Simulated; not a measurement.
Ideal-gas functions of CH4AlGaO, SMILES `[OH][Al]1[CH2][GaH]1` at 600 K and 1 bar, from a frequency run at PBE0-D4/def2-TZVP.

Molar mass 128.75 g/mol, point group C1 (symmetry number 1), electronic degeneracy 1, moments of inertia 42.254, 290.01, 328.393 u Å². Harmonic wavenumbers (cm⁻¹, unscaled): 80, 146, 262, 306, 330, 397, 442, 508, 588, 635, 705, 833, 903, 1315, 1919, 2870, 3134, 3955.

Use S(trans) = R[1.5 ln M + 2.5 ln T − 1.1517]; rotational temperatures θ = 24.2544 K / I; S(rot) = R[ln(√π/σ · √(T³/θAθBθC)) + 1.5]; for each mode x = 1.438777 ν̃/T, S = R[x/(eˣ − 1) − ln(1 − e⁻ˣ)] and H = RT x/(eˣ − 1); 1 cm⁻¹ = 0.0119627 kJ/mol; R = 8.31446 J/(mol·K).

Question: By hand: the entropy, in J/(mol·K).

Answer: Translation 184.0. Rotation: θ = 0.574, 0.0836, 0.0739 K, giving 120.5. Vibration, mode by mode: 22.06, 17.08, 12.31, 11.07, 10.47, 9.03, 8.21, 7.17, 6.11, 5.58, 4.87, 3.82, 3.35, 1.53, 0.47, 0.07, 0.04, 0.01, in all 123.3. Electronic 0.0. Sum 427.8 J/(mol·K).

Question: By hand: H − E and G − E in kJ/mol, counted from the electronic energy.

Answer: Zero-point energy ½ × 19328 × 0.0119627 = 115.6; thermal vibration 37.5; translation, rotation and pV give 4 RT = 20.0. H − E = 173.1 kJ/mol, and G − E = 173.1 − 600 × 427.8/1000 = -83.6 kJ/mol.

Vibration gives 29 % of the entropy, 39.1 J/(mol·K) of it from the modes under 150 cm⁻¹: soft modes count most, and the harmonic formula is weakest for them. The sum counts one conformer and one mirror image; others add a mixing term.

Wall-clock times of runs on this molecule (8 atoms): PBE0-D4/def2-TZVP relaxation, 2.1 min; PBE0-D4/def2-TZVP vibrational analysis, 2.5 min. They ran on 2 threads of Arm Neoverse V2. The hosts were shared, so the times are rough. The program was a development build.
